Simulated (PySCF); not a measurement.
A geometry optimisation, step by step.

C₂H₅ISSi.
SMILES with atom numbers: `[CH2:1]=[C:2]([I:3])[S:4][SiH3:5]` (hydrogens: H6, H7 on C1; H8, H9, H10 on Si5)

Computed by this run: PBE0-D3(BJ)/def2-SVP geometry optimisation, gas phase, def2 core potentials past Kr (PySCF 2.14.0); density fitting, grid level 1; the optimiser is geomeTRIC in internal coordinates, started from a GFN2-xTB structure with every atom displaced at random (about 0.01 Å). The frame can shift and turn from step to step; on so coarse a grid that alone can change the energy by a few meV, and forces under 0.02 eV/Å are noise.

Step 0: E = -28952.1346 eV, largest atomic force 2.098 eV/Å
```
atom  x, y, z in Å  |  force x, y, z in eV/Å
C1      2.227   -0.282   -0.305   -1.044   1.705   0.635
C2      1.033    0.062    0.216    0.978   0.299  -0.375
I3      0.663    2.082    0.810    0.170  -0.149  -0.062
S4     -0.181   -1.124    0.516   -0.898  -0.540   0.189
Si5    -2.033   -0.109   -0.089    1.373  -0.207   0.813
H6      2.994    0.465   -0.447    0.415   0.226   0.025
H7      2.404   -1.272   -0.619    0.224  -1.454  -0.449
H8     -2.425    0.780    1.003   -0.385   0.332   0.281
H9     -2.916   -1.233   -0.258   -0.777  -0.695  -0.180
H10    -1.716    0.610   -1.296   -0.056   0.484  -0.876
```

Step 1: E = -28952.2988 eV, largest atomic force 0.458 eV/Å
```
atom  x, y, z in Å  |  force x, y, z in eV/Å
C1      2.198   -0.221   -0.386    0.192  -0.381  -0.167
C2      1.067    0.074    0.250   -0.301  -0.008   0.113
I3      0.781    2.036    1.004   -0.018   0.017   0.009
S4     -0.175   -1.144    0.590    0.152   0.086  -0.017
Si5    -1.986   -0.144   -0.050    0.082   0.002  -0.006
H6      2.992    0.515   -0.523    0.033   0.015   0.017
H7      2.355   -1.240   -0.775   -0.064   0.268   0.055
H8     -2.494    0.808    0.973   -0.029   0.029   0.041
H9     -2.944   -1.273   -0.216   -0.025  -0.008  -0.011
H10    -1.744    0.567   -1.336   -0.021  -0.019  -0.034
```

Step 2: E = -28952.3032 eV, largest atomic force 0.082 eV/Å
```
atom  x, y, z in Å  |  force x, y, z in eV/Å
C1      2.193   -0.220   -0.390    0.012   0.011  -0.010
C2      1.068    0.084    0.260   -0.061  -0.046   0.031
I3      0.782    2.036    1.045    0.046  -0.026  -0.022
S4     -0.165   -1.134    0.602    0.022   0.029  -0.016
Si5    -1.977   -0.147   -0.055    0.014  -0.002   0.011
H6      3.002    0.501   -0.515   -0.005   0.016   0.000
H7      2.319   -1.224   -0.810   -0.012   0.028   0.021
H8     -2.488    0.826    0.951    0.000  -0.002  -0.001
H9     -2.937   -1.278   -0.197   -0.010   0.003  -0.004
H10    -1.745    0.533   -1.360   -0.007  -0.011  -0.010
```

Step 3: E = -28952.3036 eV, largest atomic force 0.078 eV/Å
```
atom  x, y, z in Å  |  force x, y, z in eV/Å
C1      2.187   -0.214   -0.393   -0.045   0.054   0.016
C2      1.065    0.081    0.269    0.060  -0.008   0.000
I3      0.822    2.028    1.071   -0.038   0.026   0.027
S4     -0.168   -1.132    0.612    0.006   0.013  -0.016
Si5    -1.978   -0.151   -0.059   -0.009   0.002   0.004
H6      2.995    0.512   -0.508   -0.013  -0.010  -0.010
H7      2.309   -1.207   -0.830    0.015  -0.075  -0.016
H8     -2.487    0.840    0.931    0.017  -0.005  -0.011
H9     -2.944   -1.281   -0.182    0.004   0.006   0.003
H10    -1.749    0.502   -1.379    0.002  -0.004   0.002
```

Step 4: E = -28952.3044 eV, largest atomic force 0.038 eV/Å
```
atom  x, y, z in Å  |  force x, y, z in eV/Å
C1      2.183   -0.213   -0.395   -0.010   0.036   0.007
C2      1.066    0.081    0.274    0.017   0.002  -0.008
I3      0.812    2.025    1.084   -0.005   0.007   0.006
S4     -0.166   -1.134    0.614   -0.014  -0.011   0.007
Si5    -1.973   -0.152   -0.061   -0.005  -0.004  -0.001
H6      2.988    0.515   -0.519    0.001  -0.006  -0.001
H7      2.305   -1.208   -0.829    0.004  -0.026  -0.009
H8     -2.476    0.846    0.925    0.007   0.001  -0.004
H9     -2.944   -1.278   -0.178    0.003   0.001   0.003
H10    -1.743    0.495   -1.384    0.001  -0.002   0.000
```

Step 5: E = -28952.3046 eV, largest atomic force 0.021 eV/Å
```
atom  x, y, z in Å  |  force x, y, z in eV/Å
C1      2.177   -0.208   -0.398   -0.004   0.001   0.000
C2      1.065    0.082    0.280    0.012   0.014  -0.005
I3      0.815    2.021    1.105    0.004  -0.003  -0.002
S4     -0.165   -1.135    0.620   -0.012  -0.013   0.010
Si5    -1.970   -0.154   -0.064   -0.003  -0.005  -0.004
H6      2.983    0.518   -0.524   -0.001   0.003   0.002
H7      2.296   -1.202   -0.838    0.001  -0.001  -0.002
H8     -2.466    0.857    0.911    0.002   0.004  -0.001
H9     -2.945   -1.278   -0.168    0.001  -0.001   0.003
H10    -1.738    0.477   -1.394    0.000   0.000  -0.001
```

Q: Summarise the path.

A: The energy falls by 3.92 kcal/mol from step 0 to step 5; nine tenths of that is first reached at step 1. It falls at every step. The largest force goes from 2.098 to 0.021 eV/Å. Among the bonds Si5–H9 changes most, from 1.439 to 1.491 Å; the atoms move by 0.159 Å rms after alignment.

Q: Follow the three bonds and two angles with the largest change from start to end.

A: 
```json
{"step": "0", "E above end (kcal/mol)": "3.92", "largest force (eV/Å)": "2.098", "Si5–H9 (Å)": "1.439", "Si5–H10 (Å)": "1.441", "C2–S4 (Å)": "1.723", "S4–Si5–H8 (°)": "107.5", "H9–Si5–H10 (°)": "115.3"}
{"step": "1", "E above end (kcal/mol)": "0.13", "largest force (eV/Å)": "0.458", "Si5–H9 (Å)": "1.490", "Si5–H10 (Å)": "1.489", "C2–S4 (Å)": "1.772", "S4–Si5–H8 (°)": "112.2", "H9–Si5–H10 (°)": "111.7"}
{"step": "2", "E above end (kcal/mol)": "0.03", "largest force (eV/Å)": "0.082", "Si5–H9 (Å)": "1.491", "Si5–H10 (Å)": "1.490", "C2–S4 (Å)": "1.767", "S4–Si5–H8 (°)": "112.3", "H9–Si5–H10 (°)": "111.3"}
{"step": "3", "E above end (kcal/mol)": "0.02", "largest force (eV/Å)": "0.078", "Si5–H9 (Å)": "1.492", "Si5–H10 (Å)": "1.491", "C2–S4 (Å)": "1.764", "S4–Si5–H8 (°)": "112.4", "H9–Si5–H10 (°)": "111.0"}
{"step": "4", "E above end (kcal/mol)": "0.00", "largest force (eV/Å)": "0.038", "Si5–H9 (Å)": "1.491", "Si5–H10 (Å)": "1.490", "C2–S4 (Å)": "1.764", "S4–Si5–H8 (°)": "112.3", "H9–Si5–H10 (°)": "111.0"}
{"step": "5", "E above end (kcal/mol)": "0.00", "largest force (eV/Å)": "0.021", "Si5–H9 (Å)": "1.491", "Si5–H10 (Å)": "1.490", "C2–S4 (Å)": "1.764", "S4–Si5–H8 (°)": "112.2", "H9–Si5–H10 (°)": "111.0"}
```

What follows is the cost of the whole optimisation. Hardware: one thread, Intel Xeon Platinum 8124M at 3.00 GHz (x86_64), on a shared host. Cost: 45 s of wall time, 0.51 GiB resident at most.
